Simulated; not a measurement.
Reactions of C₂H₁₀OSi₂ (`CC[SiH](O)[SiH3]`).

Gas-phase electronic energies from the program, PBE0-D4/def2-TZVP geometries. CCSD(T)/CBS is the MP2 limit (def2-TZVPP, def2-QZVPP) plus CCSD(T) − MP2 in def2-TZVPP, frozen cores. This one scheme is used for every species. Functionals use def2-TZVPP. def2 core potentials past Kr. For Ga, In, Se outer-core shells are correlated without core-valence functions, which leaves a few kJ/mol of doubt a bond. Scalar relativity is left out up to krypton. One conformer a species, not always the lowest. Close contacts that the SMILES don't draw, and that count in the energies: Cl···Al 2.51 Å in `F[SiH]([AlH2])[AlH][Cl]`.

```json
{"reaction": "`CC[SiH](O)[SiH3]` + `[OH][In]([OH])[Cl]` → `[OH][In]([Cl])[O][SiH3]` + `CC[SiH2]O`", "ωB97M-V (kJ/mol)": "-105", "CCSD(T)/CBS(def2) (kJ/mol)": "-105"}
{"reaction": "`CC[SiH](O)[SiH3]` + `[OH][InH2]` → `CC[SiH](O)O` + `[SiH3][InH2]`", "ωB97M-V (kJ/mol)": "-117", "CCSD(T)/CBS(def2) (kJ/mol)": "-107"}
{"reaction": "`CC[SiH](O)[SiH3]` + `C=CCS` → `C=CCSCC` + `O[SiH2][SiH3]`", "ωB97M-V (kJ/mol)": "32", "CCSD(T)/CBS(def2) (kJ/mol)": "29"}
{"reaction": "`CC[SiH](O)[SiH3]` + `[F][Ga]([SH])[SeH]` → `O[SiH]([SiH3])[SeH]` + `C[CH2][Ga]([F])[SH]`", "ωB97M-V (kJ/mol)": "33", "CCSD(T)/CBS(def2) (kJ/mol)": "27"}
{"reaction": "`CC[SiH](O)[SiH3]` + `CBN` → `CBNC` + `C[SiH](O)[SiH3]`", "ωB97M-V (kJ/mol)": "21", "CCSD(T)/CBS(def2) (kJ/mol)": "21"}
{"reaction": "`CC[SiH](O)[SiH3]` + `[OH][AlH2]` → `O[SiH]([SiH3])[O][AlH2]` + `CC`", "ωB97M-V (kJ/mol)": "-133", "CCSD(T)/CBS(def2) (kJ/mol)": "-134"}
{"reaction": "`CC[SiH](O)[SiH3]` + `P[SiH2][GaH2]` → `O[SiH]([SiH3])[GaH2]` + `CC[SiH2]P`", "ωB97M-V (kJ/mol)": "10", "CCSD(T)/CBS(def2) (kJ/mol)": "9"}
{"reaction": "`CC[SiH](O)[SiH3]` + `F[SiH]([AlH2])[AlH][Cl]` → `O[SiH]([SiH3])[AlH][Cl]` + `CC[SiH](F)[AlH2]`", "ωB97M-V (kJ/mol)": "28", "CCSD(T)/CBS(def2) (kJ/mol)": "21"}
{"reaction": "`CC[SiH](O)[SiH3]` + `N[SiH](F)[Si](N)(O)O` → `CC[SiH](F)[SiH3]` + `N[SiH](O)[Si](N)(O)O`", "ωB97M-V (kJ/mol)": "-1", "CCSD(T)/CBS(def2) (kJ/mol)": "0"}
{"reaction": "`CC[SiH](O)[SiH3]` + `NB(S)Cl` → `CC[SiH](N)[SiH3]` + `OB(S)Cl`", "ωB97M-V (kJ/mol)": "26", "CCSD(T)/CBS(def2) (kJ/mol)": "27"}
```

Largest T1 diagnostic: 0.017, for `[OH][InH2]`.

Wall-clock times of runs on species here (5 to 16 atoms): PBE0-D4/def2-TZVPP single point (31 runs), 0.65 to 11 s each on 2 to 4 threads, plus one NVIDIA H100 GPU for 5 of the runs; wB97M-V/def2-TZVPP single point (31 runs), 2.8 to 27 s each on 2 to 4 threads, plus one NVIDIA H100 GPU for 5 of the runs; PBE0-D4/def2-TZVP relaxation (31 runs), 2.7 s to 3.7 min each on 2 to 4 threads, plus one NVIDIA H100 GPU for 6 of the runs; PBE0-D4/def2-TZVP vibrational analysis (25 runs), 20 s to 5.3 min each on 2 to 4 threads, plus one NVIDIA H100 GPU for 3 of the runs. They ran on various AMD EPYC, Arm Neoverse and Intel Xeon processors (where recorded). Some hosts and some GPUs were shared, so the times are rough. The program was a development build.
